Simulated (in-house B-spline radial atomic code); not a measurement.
Successive ionisation energies of berkelium; each step leads to the configuration of the next row (after the last: [Kr] 4d10 4f14 5s2 5p1). NIST's values go from ground level to ground level; the uncertainty of those that are theory runs from under 0.1 % in few-electron ions to several per cent in heavy many-electron ones. Computed with a B-spline radial code for spherical atoms: non-relativistic Hartree-Fock, average of the configuration, point nuclei.

This level leaves out relativity, spin-orbit splitting included, which matters for heavy ions.

```tsv
ion	configuration	ionisation energy (eV)	tabulated value (eV)	tabulated kind	computed minus tabulated (eV)	highest orbital	largest mean radius (bohr)
Bk17+	[Xe] 4f14 5d10 6s2	305.0	339	tabulated theory	-34.0	6s	1.2451
Bk18+	[Xe] 4f14 5d10 6s1	324.3	361	tabulated theory	-36.7	6s	1.2319
Bk19+	[Xe] 4f14 5d10	506.6	497	tabulated theory	9.6	5d	0.73772
Bk20+	[Xe] 4f14 5d9	536.8	526	tabulated theory	10.8	5d	0.73074
Bk21+	[Xe] 4f14 5d8	567.4	557	tabulated theory	10.4	5d	0.72433
Bk22+	[Xe] 4f14 5d7	598.4	590	tabulated theory	8.4	5d	0.71808
Bk23+	[Xe] 4f14 5d6	629.9	621	tabulated theory	8.9	5d	0.712
Bk24+	[Xe] 4f14 5d5	661.7	652	tabulated theory	9.7	5d	0.70607
Bk25+	[Xe] 4f14 5d4	693.9	700	tabulated theory	-6.1	5d	0.70027
Bk26+	[Xe] 4f14 5d3	726.5	733	tabulated theory	-6.5	5d	0.69462
Bk27+	[Xe] 4f14 5d2	759.5	768	tabulated theory	-8.5	5d	0.68909
Bk28+	[Xe] 4f14 5d1	792.9	800	tabulated theory	-7.1	5d	0.68368
Bk29+	[Xe] 4f14	938.6	960	tabulated theory	-21.4	5p	0.65375
Bk30+	[Kr] 4d10 4f14 5s2 5p5	973.3	1000	tabulated theory	-26.7	5p	0.64942
Bk31+	[Kr] 4d10 4f14 5s2 5p4	1008.4	1040	tabulated theory	-31.6	5p	0.64553
Bk32+	[Kr] 4d10 4f14 5s2 5p3	1043.8	1080	tabulated theory	-36.2	5p	0.64171
Bk33+	[Kr] 4d10 4f14 5s2 5p2	1079.5	1200	tabulated theory	-120.5	5p	0.63796
```

**Question.** Where is the largest jump?

**Answer.** From Bk18+ to Bk19+, by a factor of 1.56 (324.35 to 506.57 eV); the highest orbital goes from 6s to 5d.

Run times: 18 timed runs behind this took 0.06 to 0.12 s of wall time each (median 0.095 s), on one thread (processor not recorded).
